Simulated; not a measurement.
Trial structure: TiF3 (intended: SMILES [F][Ti]([F])[F]), every atom displaced at random, sigma 0.10 A.

```xyz
4

Ti    -0.0088     0.0311    -0.0645
F     -1.3606    -0.9227     0.1592
F      0.0149     1.4588    -0.5844
F      1.3545    -0.5673     0.4897
```
Charge 0, spin multiplicity 2.

Level of theory: PBE0/def2-TZVP, unrestricted.

After 5 energy evaluations the energy has fallen by 54.4 kcal/mol and the intended bonds are there. The end point (D3h): minimum.

Final geometry:
Bonds (Å): Ti1–F2 1.769, Ti1–F3 1.770, Ti1–F4 1.769; angles (°): F2–Ti1–F3 120.0, F2–Ti1–F4 120.0, F3–Ti1–F4 120.0.

At the end point <S²> = 0.75. The multiplicity was held at 2; other spin states were not compared, and one may lie lower. Bonds are judged by distance (1.2 times the sum of covalent radii, 1.32 for bridging hydrogen, 1.5 where pieces are held stiffly; atoms across a flat four-ring of two O, N, S or halogen bridges, and doubly bridged s-block atoms, are not joined).
